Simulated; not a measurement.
Reaction (formal exchange of groups at a C–C bond): `CC(C)(C)[O][Zn][F]` + `CC(C)(C)S` → `CCC(C)(C)S` + `CC(C)[O][Zn][F]`

Program: an electronic-structure code. Geometries: PBE0-D4/def2-TZVP. ΔE: electronic, gas phase. CCSD(T)/CBS adds triple-zeta CCSD(T) − MP2 to the extrapolated MP2 energy (def2 sets, frozen cores). Functionals use def2-TZVPP. Scalar relativity is left out up to krypton. Each species was taken in one conformer, which may not be the lowest.

`CC(C)(C)[O][Zn][F]`:

Cartesian coordinates in Å:
```
C -0.169 -0.799 1.576
C -0.025 -0.156 0.203
C 1.286 0.615 0.116
C -1.202 0.772 -0.070
O -0.023 -1.223 -0.729
Zn 0.126 -0.952 -2.465
F 0.265 -0.818 -4.195
H -1.097 -1.371 1.625
H -0.180 -0.045 2.366
H 0.663 -1.482 1.757
H 1.339 1.410 0.863
H 1.391 1.084 -0.870
H 2.130 -0.060 0.266
H -2.137 0.209 -0.053
H -1.100 1.242 -1.057
H -1.266 1.575 0.668
```

`CC(C)(C)S`:

Cartesian coordinates in Å:
```
C -0.380 1.228 -0.639
C 0.203 -0.049 -0.053
C 0.670 0.189 1.378
C -0.819 -1.175 -0.095
S 1.715 -0.534 -0.975
H 0.352 2.037 -0.622
H -0.697 1.079 -1.674
H -1.256 1.540 -0.061
H 1.416 0.986 1.423
H 1.104 -0.716 1.808
H -0.182 0.485 1.996
H -1.702 -0.902 0.492
H -0.403 -2.097 0.313
H -1.145 -1.373 -1.119
H 1.125 -0.698 -2.170
```

`CCC(C)(C)S`:

```xyz
18

C    -0.355   -1.144    1.675
C    -0.609   -0.890    0.201
C     0.259    0.181   -0.468
C    -0.104    0.258   -1.946
C     0.079    1.545    0.180
S     2.033   -0.294   -0.451
H     0.662   -1.504    1.845
H    -1.038   -1.909    2.051
H    -0.508   -0.247    2.279
H    -1.655   -0.586    0.061
H    -0.481   -1.824   -0.355
H     0.492    1.014   -2.461
H    -1.160    0.524   -2.050
H     0.052   -0.702   -2.443
H     0.389    1.544    1.226
H     0.668    2.300   -0.343
H    -0.975    1.840    0.141
H     2.251   -0.107    0.860
```

`CC(C)[O][Zn][F]`:

Cartesian coordinates in Å:
```
C -0.736 -0.676 -1.020
C 0.464 0.133 -0.566
C 1.188 -0.532 0.589
O 0.101 1.456 -0.250
Zn -1.023 1.826 1.058
F -2.115 2.330 2.318
H -1.444 -0.804 -0.191
H -0.445 -1.674 -1.359
H -1.252 -0.169 -1.837
H 1.164 0.215 -1.410
H 1.557 -1.524 0.316
H 2.034 0.077 0.911
H 0.508 -0.657 1.442
```

| level | ΔE (kJ/mol) |
| --- | --- |
| r2SCAN-D4 | 17.8 |
| ωB97X-V | 16.8 |
| ωB97M-V | 17.2 |
| HF/def2-TZVPP | 17.2 |
| SCS-MP2/def2-TZVPP | 19.0 |
| MP2/def2-QZVPP | 19.5 |
| HF/CBS(def2) | 17.1 |
| CCSD/CBS(def2) | 18.0 |

Task: What does CCSD(T)/CBS give? (Estimate.)

Result: the program gave: +18.4 kJ/mol. The listed levels differ from it by -0.6, -1.6, -1.2, -1.2, 0.6, 1.1, -1.3, -0.4 kJ/mol.

Largest T1 diagnostic among the species: 0.016.

Wall times of runs on species here (13 to 18 atoms): PBE0-D4/def2-TZVPP single point (4 runs), 3 to 11 s each on 2 to 4 threads, plus one NVIDIA H100 GPU for 3 of the runs; wB97X-V/def2-TZVPP single point (4 runs), 5.5 to 11 s each on 2 to 4 threads, plus one NVIDIA H100 GPU for 3 of the runs; MP2/def2-QZVPP single point (2 runs), 5.5 to 52 s each on 2 to 4 threads, plus one NVIDIA H100 GPU for one of the runs; PBE0-D4/def2-TZVP vibrational analysis (2 runs), 4.9 to 5.1 min each on 2 to 4 threads, plus one NVIDIA H100 GPU for one of the runs. They ran on AMD EPYC 7R13 or Intel Xeon (where recorded). Some hosts and some GPUs were shared, and the program was a development build.
